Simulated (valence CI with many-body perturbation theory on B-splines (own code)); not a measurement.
## Ra57+: calculated level list

Method: configuration interaction combined with many-body perturbation theory (CI+MBPT): three valence electrons over a frozen Dirac-Fock core [Ar] 3d10, radial functions for each j: 11 s, 11 p, 10 d, 8 f, 5 g, 2 h, with the one-electron correlation potential Σ1, the two-electron term Σ2, the three-electron term Σ3, Breit, model QED; selected CI, second order for the rest, scaled by the run's own slope (own B-spline code, finite nucleus).

No measured spectrum was set against this ion. As an estimate, large intervals hold to a few tenths of a per cent, small ones and those within an open d or f shell to about a per cent.

Levels 136 to 171 of 171, with energies above the lowest level, (4s^2 4p1/2) J=1/2. "Leading %" is the weight of the configuration and term that name the level; weights of strongly mixed levels are sums over their largest components and can fall short, so below about 35 % the name and the second component can differ from the true leading terms, or belong to a minority configuration. In the jj column 3d3/2^4 stands for four electrons in 3d with j = 3/2. Lifetimes count E1, E2, E3, M1 and M2 decay at the calculated energies, and are blank where another channel may lead or the interval is too uncertain; long ones can be off by a factor of two.

| No. | Configuration | Term | J | E (× 10³ cm⁻¹) | Leading % | Second component | Lifetime | Leading jj |
| --- | --- | --- | --- | --- | --- | --- | --- | --- |
| 136 | 4p2.4d | 2P | 1/2 | 10285 | 55 | 27 % 4p2.4d 2S | 220 fs | 4p3/2^2 4d5/2 (97 %) |
| 137 | 4p2.4d | 2D | 5/2 | 10356 | 75 | 16 % 4p2.4d 4D | 254 fs | 4p3/2^2 4d5/2 (99 %) |
| 138 | 4p.4d2 | 2H° | 9/2 | 10388 | 22 | 20 % 4p.4d2 4G° | 669 fs | 4p1/2 4d5/2^2 (75 %) |
| 139 | 4p.4d2 | 4D° | 7/2 | 10398 | 22 | 18 % 4p.4d2 2F° | 483 fs | 4p1/2 4d5/2^2 (71 %) |
| 140 | 4p.4d2 | 2F° | 5/2 | 10399 | 35 | 21 % 4p.4d2 2D° | 717 fs | 4p1/2 4d5/2^2 (84 %) |
| 141 | 4p.4d2 | 2D° | 3/2 | 10399 | 22 | 22 % 4p.4d2 2P° | 653 fs | 4p1/2 4d5/2^2 (83 %) |
| 142 | 4p2.4d | 2P | 3/2 | 10439 | 44 | 27 % 4p2.4d 2D | 192 fs | 4p3/2^2 4d5/2 (96 %) |
| 143 | 4p.4d2 | 2P° | 1/2 | 10475 | 70 | 20 % 4p.4d2 4D° | 766 fs | 4p1/2 4d5/2^2 (96 %) |
| 144 | 4p2.4d | 2D | 5/2 | 10477 | 51 | 19 % 4p2.4d 2F | 180 fs | 4p3/2^2 4d5/2 (94 %) |
| 145 | 4s.4d.4f | 4H° | 7/2 | 10483 | 86 | 12 % 4s.4d.4f 2G° | 349 fs | 4s 4d3/2 4f5/2 (99 %) |
| 146 | 4s.4d.4f | 4H° | 9/2 | 10540 | 54 | 24 % 4s.4d.4f 2H° | 297 fs | 4s 4d3/2 4f5/2 (90 %) |
| 147 | 4s.4d.4f | 4F° | 3/2 | 10541 | 66 | 25 % 4s.4d.4f 2D° | 266 fs | 4s 4d3/2 4f5/2 (95 %) |
| 148 | 4s.4d.4f | 4F° | 5/2 | 10554 | 42 | 23 % 4s.4d.4f 2D° | 273 fs | 4s 4d3/2 4f5/2 (93 %) |
| 149 | 4s.4d.4f | 4G° | 5/2 | 10624 | 67 | 20 % 4s.4d.4f 2F° | 232 fs | 4s 4d3/2 4f5/2 (95 %) |
| 150 | 4s.4d.4f | 4G° | 7/2 | 10626 | 48 | 19 % 4s.4d.4f 4F° | 257 fs | 4s 4d3/2 4f5/2 (75 %) |
| 151 | 4s.4d.4f | 2G° | 9/2 | 10668 | 27 | 27 % 4s.4d.4f 4F° | 298 fs | 4s 4d3/2 4f7/2 (94 %) |
| 152 | 4s.4d.4f | 2G° | 7/2 | 10672 | 39 | 23 % 4s.4d.4f 4F° | 309 fs | 4s 4d3/2 4f7/2 (76 %) |
| 153 | 4s.4d.4f | 4D° | 3/2 | 10682 | 31 | 26 % 4s.4d.4f 4P° | 253 fs | 4s 4d3/2 4f5/2 (92 %) |
| 154 | 4s.4d.4f | 4D° | 1/2 | 10698 | 58 | 31 % 4s.4d.4f 2P° | 233 fs | 4s 4d3/2 4f5/2 (93 %) |
| 155 | 4s.4d.4f | 4P° | 5/2 | 10708 | 31 | 25 % 4s.4d.4f 4D° | 295 fs | 4s 4d3/2 4f7/2 (94 %) |
| 156 | 4s.4d.4f | 4H° | 11/2 | 10709 | 67 | 21 % 4s.4d.4f 2H° | 337 fs | 4s 4d3/2 4f7/2 (85 %) |
| 157 | 4s.4d.4f | 2G° | 7/2 | 10730 | 26 | 25 % 4s.4d.4f 2F° | 258 fs | 4s 4d3/2 4f7/2 (90 %) |
| 158 | 4s.4d.4f | 2H° | 9/2 | 10747 | 62 | 16 % 4s.4d.4f 4H° | 322 fs | 4s 4d3/2 4f7/2 (85 %) |
| 159 | 4s.4d.4f | 2F° | 5/2 | 10774 | 35 | 27 % 4s.4d.4f 4P° | 251 fs | 4s 4d3/2 4f7/2 (90 %) |
| 160 | 4s.4d.4f | 2P° | 3/2 | 10801 | 37 | 34 % 4s.4d.4f 2D° | 250 fs | 4s 4d3/2 4f7/2 (86 %) |
| 161 | 4s.4d.4f | 4G° | 9/2 | 10963 | 55 | 29 % 4s.4d.4f 2G° | 798 fs | 4s 4d5/2 4f5/2 (94 %) |
| 162 | 4s.4d.4f | 4G° | 7/2 | 10974 | 30 | 28 % 4s.4d.4f 4F° | 714 fs | 4s 4d5/2 4f5/2 (95 %) |
| 163 | 4s.4d.4f | 4D° | 5/2 | 10985 | 44 | 26 % 4s.4d.4f 4F° | 706 fs | 4s 4d5/2 4f5/2 (95 %) |
| 164 | 4s.4d.4f | 4D° | 3/2 | 11011 | 45 | 22 % 4s.4d.4f 4P° | 672 fs | 4s 4d5/2 4f5/2 (94 %) |
| 165 | 4s.4d.4f | 4H° | 13/2 | 11013 | 100 |  | 1.60 ps | 4s 4d5/2 4f7/2 (100 %) |
| 166 | 4s.4d.4f | 4G° | 11/2 | 11020 | 50 | 29 % 4s.4d.4f 2H° | 769 fs | 4s 4d5/2 4f5/2 (69 %) |
| 167 | 4s.4d.4f | 4P° | 1/2 | 11032 | 83 | 16 % 4s.4d.4f 4D° | 726 fs | 4s 4d5/2 4f5/2 (99 %) |
| 168 | 4s.4d.4f | 2G° | 7/2 | 11038 | 65 | 10 % 4s.4d.4f 4D° | 687 fs | 4s 4d5/2 4f5/2 (77 %) |
| 169 | 4s.4d.4f | 4F° | 9/2 | 11047 | 61 | 30 % 4s.4d.4f 2G° | 1.01 ps | 4s 4d5/2 4f7/2 (97 %) |
| 170 | 4s.4d.4f | 2F° | 5/2 | 11067 | 57 | 25 % 4s.4d.4f 2D° | 743 fs | 4s 4d5/2 4f5/2 (90 %) |
| 171 | 4s.4d.4f | 2D° | 3/2 | 11077 | 52 | 32 % 4s.4d.4f 4P° | 732 fs | 4s 4d5/2 4f5/2 (75 %) |

Cost: the run behind this took 86 s of wall time on one thread of Arm Neoverse V2. The host was shared with other jobs.
